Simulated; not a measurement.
Values are calculated unless marked as measured or tabulated.
Species: the radon ion Rn+. Configuration: [Hg] 6p5.

Code: a radial shooting solver on a logarithmic mesh with Libxc functionals. Model: Dirac Kohn-Sham, SOGGA, spin-unpolarised, spherical densities, finite nucleus; open shells fill j = l - 1/2 first; Fermi nuclear charge, rms radius 5.6915 fm.

Energy parts (eV):
| part | energy |
|---|---|
| total | -642320.29 |
| kinetic | 760807.99 |
| electron-nucleus | -1635744.08 |
| Hartree | 243967.21 |
| exchange-correlation | -11351.41 |

Orbitals (lengths in bohr, moments of r in powers of bohr; r(max) is where P^2 peaks):
| orbital | occ. | eigenvalue (eV) | <1/r> | r(max) | <r^2> |
|---|---|---|---|---|---|
| 1s1/2 | 2 | -98331.31 | 109.1 | 0.009130 | 0.0003156 |
| 2s1/2 | 2 | -17897.55 | 27.23 | 0.05368 | 0.004700 |
| 2p1/2 | 2 | -17231.50 | 27.20 | 0.03890 | 0.003279 |
| 2p3/2 | 4 | -14482.51 | 21.08 | 0.04708 | 0.004453 |
| 3s1/2 | 2 | -4395.186 | 9.964 | 0.1511 | 0.03041 |
| 3p1/2 | 2 | -4090.496 | 9.880 | 0.1404 | 0.02748 |
| 3p3/2 | 4 | -3468.811 | 8.272 | 0.1568 | 0.03372 |
| 3d3/2 | 4 | -2969.935 | 8.175 | 0.1212 | 0.02554 |
| 3d5/2 | 6 | -2839.720 | 7.829 | 0.1257 | 0.02722 |
| 4s1/2 | 2 | -1053.983 | 4.252 | 0.3381 | 0.1437 |
| 4p1/2 | 2 | -919.2701 | 4.145 | 0.3348 | 0.1447 |
| 4p3/2 | 4 | -762.9192 | 3.589 | 0.3675 | 0.1743 |
| 4d3/2 | 4 | -543.8493 | 3.400 | 0.3570 | 0.1777 |
| 4d5/2 | 6 | -514.7129 | 3.279 | 0.3667 | 0.1876 |
| 4f5/2 | 6 | -228.6555 | 2.975 | 0.3185 | 0.1938 |
| 4f7/2 | 8 | -221.6142 | 2.929 | 0.3229 | 0.1992 |
| 5s1/2 | 2 | -209.5215 | 1.822 | 0.7209 | 0.6631 |
| 5p1/2 | 2 | -160.6046 | 1.706 | 0.7489 | 0.7405 |
| 5p3/2 | 4 | -127.8507 | 1.502 | 0.8229 | 0.9023 |
| 5d3/2 | 4 | -57.5955 | 1.249 | 0.9208 | 1.279 |
| 5d5/2 | 6 | -53.1646 | 1.204 | 0.9478 | 1.366 |
| 6s1/2 | 2 | -30.3578 | 0.7081 | 1.643 | 3.810 |
| 6p1/2 | 2 | -18.6493 | 0.5996 | 1.861 | 5.237 |
| 6p3/2 | 3 | -14.6918 | 0.5216 | 2.098 | 6.727 |

The highest occupied level is 6p3/2 at -14.692 eV. Summed over all electrons, <r^2> = 64.42 bohr^2, which gives a Langevin (diamagnetic) susceptibility term of -51 x 10^-6 cm^3/mol. For comparison, the ionisation energy in NIST's Atomic Spectra Database is 19.0 eV (theoretical). In exact Kohn-Sham theory the highest level is minus the ionisation energy, but local and semilocal functionals leave it too shallow, through self-interaction and a potential that decays too fast; potentials with the right tail come closer.

Beside tabulated values, note that spin-unpolarised runs miss the spin-polarisation part of the exchange energy of open shells.

The run behind this took 0.14 s (wall time) on one thread (processor not recorded).
